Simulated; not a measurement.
Species: the tin ion Sn3+. Configuration: [Ar] 3d10 4s2 4p5.75 4d10 5s1 4f0.25 (fractional occupations, a model configuration).

Method: Dirac Kohn-Sham, PBE, spin-unpolarised, spherical densities, point nucleus; open shells fill j = l - 1/2 first; computed with a radial shooting solver on a logarithmic mesh with Libxc functionals.

Energy parts (Ry):
part                        energy
total                 -12352.21534
kinetic                13007.19164
electron-nucleus      -29872.84056
Hartree                 4841.97625
exchange-correlation    -328.54267

Orbitals (lengths in bohr, moments of r in powers of bohr):
| orbital | occ. | eigenvalue (Ry) | <r> | <r^4> |
|---|---|---|---|---|
| 1s1/2 | 2 | -2133.608 | 0.02905 | 3.406e-06 |
| 2s1/2 | 2 | -324.0798 | 0.1251 | 0.0005912 |
| 2p1/2 | 2 | -302.8748 | 0.1058 | 0.0003812 |
| 2p3/2 | 4 | -285.9215 | 0.1112 | 0.0004480 |
| 3s1/2 | 2 | -64.51112 | 0.3390 | 0.02645 |
| 3p1/2 | 2 | -55.89828 | 0.3298 | 0.02567 |
| 3p3/2 | 4 | -52.80205 | 0.3410 | 0.02913 |
| 3d3/2 | 4 | -37.58416 | 0.3125 | 0.02490 |
| 3d5/2 | 6 | -36.94504 | 0.3160 | 0.02591 |
| 4s1/2 | 2 | -12.23151 | 0.8169 | 0.8471 |
| 4p1/2 | 2 | -9.36209 | 0.8626 | 1.113 |
| 4p3/2 | 3.75 | -8.80174 | 0.8916 | 1.272 |
| 4d3/2 | 4 | -4.28988 | 1.063 | 3.121 |
| 4d5/2 | 6 | -4.21034 | 1.076 | 3.274 |
| 4f5/2 | 0.25 | -0.80583 | 3.930 | 551.1 |
| 4f7/2 | 0 | -0.80553 | 3.934 | 552.6 |
| 5s1/2 | 1 | -2.74252 | 2.095 | 35.55 |

The highest occupied level is 4f5/2 at -10.964 eV. The density falls to 0.001 e/bohr^3 at r = 3.50 bohr.

Timing: the calculation behind this took 0.16 s of wall time on one thread (processor not recorded).
